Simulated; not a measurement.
## Redistribution: CH3Br + C2HFI2 → CH2BrI + C2H2FI

Species: CH3Br (bromomethane) `CBr`, singlet; C2HFI2 `F/C(I)=C\I`, singlet; CH2BrI (bromoiodomethane) `BrCI`, singlet; C2H2FI `F/C=C/I`, singlet. The partners trade H for I; both sit on C, so the bond types are kept.

Shapes, held fixed at every level: PBE0-D4/def2-TZVP. Programs: an electronic-structure code. The zero-point and thermal change to 298 K, harmonic and unscaled (PBE0-D4/def2-TZVP), is +0.5 kJ/mol.

```csv
level,kind,ΔH(298 K) (kJ/mol),less CCSD(T)/def2-TZVPP,core time (sum over the molecules)
SPW92/def2-TZVPP,LDA,+17.8,+7.0,10 s
PBE-D4/def2-TZVPP,GGA,+15.8,+5.0,19 s
r2SCAN0-D4/def2-TZVPP,global hybrid,+14.3,+3.5,37 s
B2PLYP/def2-TZVPP,double hybrid,+11.8,+1.0,45 s
MP2/def2-SVP,perturbation theory,+14.6,+3.8,–
MP2/def2-TZVPP,perturbation theory,+13.6,+2.8,–
CCSD(T)/def2-SVP,coupled cluster or CI,+12.1,+1.3,50 s
CCSD(T)/def2-TZVPP,coupled cluster or CI,+10.8,0.0,3.9 min
```

The highest level, CCSD(T)/def2-TZVPP, gives ΔH(298 K) = +10.8 kJ/mol; the levels span +10.8 to +17.8. The column of differences is taken from that level and isn't an error. No measured value is set beside it here. For atoms past krypton def2 sets carry core potentials with scalar relativity. Relativity is left out for Br. Outer-core shells of Br, I are correlated, in sets that cover them unevenly. Core time is wall time times threads, on shared x86 and Arm servers, and rough.

Timing: 28 timed runs behind this (inputs of 5 to 6 atoms) needed 0.85 s to 4.4 min of wall time each (median 4 s), on 2 threads (processor not recorded), plus one NVIDIA H100 GPU for one of the runs. Some GPUs were shared, so the times are rough. The program was a development build.
